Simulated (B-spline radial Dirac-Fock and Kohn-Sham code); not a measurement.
## Auger decay of the L3 hole in Cm⁶⁺

System: Cm⁶⁺, [Rn] 5f4.

Method: independent-particle rates on relativistic LDA orbitals of the hole state (multipoles up to L = 3, Coulomb Auger matrix elements, transition energies from Dirac-Fock). Computed with a radial atomic solver. Kinetic energies are configuration averages from the vacuum level; the two-hole energies are estimated from single-hole states.

```
transition  kinetic energy (eV)  width (meV)  share (%)
   L3-M1M3               7595.5          150        3.1
   L3-M2M3               7980.4          258        5.3
   L3-M3M3               9085.2          280        5.8
   L3-M3M4               9697.9          320        6.6
   L3-M3M5               9920.2          398        8.2
   L3-M4M5              10521.4          854       17.7
   L3-M5M5              10740.7          528       10.9
   L3-M4N5              13722.3          140        2.9
   L3-M5N4              13882.5          170        3.5
   L3-M5N5              13938.8          199        4.1
```

The listed channels hold 68 % of the non-radiative rate. Summed by principal shells, of 4.82 eV in all: LMM 62.3 %, LMN 27.5 %, LMO 5.5 %, LNN 2.8 %, LNO 1.1 %, LMP 0.5 %.
